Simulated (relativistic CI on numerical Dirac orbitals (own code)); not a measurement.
# Ta XXII: computed level list

Computed by Dirac-Coulomb-Breit CI, KLI orbitals optimised for each configuration, model QED (radiative potential, 1s self-energy scaled to tabulated hydrogen-like ionisation energies), unscaled Slater integrals (own radial code, finite nucleus).

Configurations in the expansion (outside the closed core [Ar] 3d10 4p6): 4s2 4d10 4f6, 4s2 4d10 4f5 5s, 4s2 4d10 4f4 5s2, 4s2 4d10 4f5 5p, 4s2 4d10 4f4 5s 5p, 4s2 4d9 4f7, 4s2 4d10 4f4 5p2, 4s2 4d10 4f5 6p, 4d10 4f8. Levels of other configurations are missing.

The lowest level is 4s2 4d10 4f6 7F_0, with 67 % of that term; Hund's rules for 4s2 4d10 4f6 give 7F with J = 0, in agreement.

| No. | Configuration | Term | J | E (eV) | % | Lifetime (s) | jj configuration (%) |
| --- | --- | --- | --- | --- | --- | --- | --- |
| 1 | 4s2 4d10 4f6 | 7F | 0 | 0.0000 | 67 |  | 4f5/2^4 4f7/2^2 (46) |
| 2 | 4s2 4d10 4f6 | 7F | 1 | 0.5221 | 78 | 1.54e-01 | 4f5/2^5 4f7/2 (55) |
| 3 | 4s2 4d10 4f6 | 7F | 2 | 1.1417 | 86 | 7.62e-02 | 4f5/2^4 4f7/2^2 (56) |
| 4 | 4s2 4d10 4f6 | 7F | 3 | 1.7528 | 91 | 7.97e-02 | 4f5/2^3 4f7/2^3 (42) |
| 5 | 4s2 4d10 4f6 | 7F | 4 | 2.3239 | 92 | 1.11e-01 | 4f5/2^3 4f7/2^3 (43) |
| 6 | 4s2 4d10 4f6 | 7F | 5 | 2.8359 | 89 | 2.06e-01 | 4f5/2^3 4f7/2^3 (40) |
| 7 | 4s2 4d10 4f6 | 7F | 6 | 3.2545 | 83 | 6.89e-01 | 4f5/2^3 4f7/2^3 (36) |
| 8 | 4s2 4d10 4f6 | 5D | 0 | 4.3997 | 35 | 1.40e-03 | 4f5/2^6 (46) |
| 9 | 4s2 4d10 4f6 | 5D | 1 | 5.7692 | 62 | 1.51e-03 | 4f5/2^5 4f7/2 (37) |
| 10 | 4s2 4d10 4f6 | 5L | 6 | 6.9969 | 54 | 1.68e-02 | 4f5/2^5 4f7/2 (57) |
| 11 | 4s2 4d10 4f6 | 5D | 2 | 7.1873 | 79 | 1.73e-03 | 4f5/2^4 4f7/2^2 (45) |
| 12 | 4s2 4d10 4f6 | 5L | 7 | 8.0157 | 76 | 3.72e-02 | 4f5/2^4 4f7/2^2 (66) |
| 13 | 4s2 4d10 4f6 | 5G | 2 | 8.1653 | 66 | 3.28e-03 | 4f5/2^4 4f7/2^2 (43) |
| 14 | 4s2 4d10 4f6 | 5G | 6 | 8.3072 | 25 | 2.92e-03 | 4f5/2^4 4f7/2^2 (48) |
| 15 | 4s2 4d10 4f6 | 5G | 5 | 8.3356 | 35 | 2.58e-03 | 4f5/2^4 4f7/2^2 (54) |
| 16 | 4s2 4d10 4f6 | 5G | 3 | 8.3568 | 46 | 3.49e-03 | 4f5/2^4 4f7/2^2 (40) |
| 17 | 4s2 4d10 4f6 | 5G | 4 | 8.5040 | 45 | 2.69e-03 | 4f5/2^4 4f7/2^2 (40) |
| 18 | 4s2 4d10 4f6 | 5D | 3 | 8.6070 | 72 | 2.14e-03 | 4f5/2^3 4f7/2^3 (58) |
| 19 | 4s2 4d10 4f6 | 5L | 8 | 8.6690 | 84 | 1.08e-01 | 4f5/2^3 4f7/2^3 (53) |
| 20 | 4s2 4d10 4f6 | 5L | 10 | 9.0707 | 74 |  | 4f5/2^4 4f7/2^2 (43) |
| 21 | 4s2 4d10 4f6 | 5L | 9 | 9.0794 | 85 | 4.65e-01 | 4f5/2^3 4f7/2^3 (55) |
| 22 | 4s2 4d10 4f6 | 5D | 4 | 9.8286 | 43 | 9.86e-03 | 4f5/2^3 4f7/2^3 (45) |
| 23 | 4s2 4d10 4f6 | 5H | 7 | 9.8352 | 52 | 1.07e-02 | 4f5/2^3 4f7/2^3 (64) |
| 24 | 4s2 4d10 4f6 | 5D | 0 | 9.8663 | 42 | 9.27e-04 | 4f5/2^4 4f7/2^2 (40) |
| 25 | 4s2 4d10 4f6 | 5G | 3 | 10.0479 | 45 | 4.52e-03 | 4f5/2^3 4f7/2^3 (48) |
| 26 | 4s2 4d10 4f6 | 5G | 4 | 10.3497 | 34 | 3.40e-03 | 4f5/2^2 4f7/2^4 (37) |
| 27 | 4s2 4d10 4f6 | 5F | 2 | 10.3746 | 37 | 2.13e-03 | 4f5/2^5 4f7/2 (34) |
| 28 | 4s2 4d10 4f6 | 5G | 5 | 10.3841 | 37 | 4.02e-03 | 4f5/2^3 4f7/2^3 (48) |
| 29 | 4s2 4d10 4f6 | 5I | 6 | 10.3857 | 27 | 3.76e-03 | 4f5/2^3 4f7/2^3 (45) |
| 30 | 4s2 4d10 4f6 | 5F | 3 | 10.5102 | 35 | 1.56e-03 | 4f5/2^3 4f7/2^3 (34) |

Energies count from the lowest computed level; lifetimes are radiative, by E1, M1, E2, M2 decay to levels of this space only; some are left blank where a channel outside the calculation adds to the decay or the decay crosses a small, uncertain gap. Filled j subshells are mostly left out of the jj labels.

The mean weight of the leading LS term, summed over parents, in these 30 levels is 59 %, and that of the leading jj configuration (from the same eigenvectors) 47 %, so LS coupling describes them better.

At this charge energies of transitions that change n are usually good to better than 1 %, and those within a shell (Δn = 0) to a few per cent. Terms inside the open d or f shell come out 10 to 20 % too wide with unscaled integrals.

LS names give the leading component of a level, which can be under half, so a name can repeat, a term be missing and a line seem to break the LS rules.

Timing: the run behind this took 9.2 s of wall time on one thread (processor not recorded).
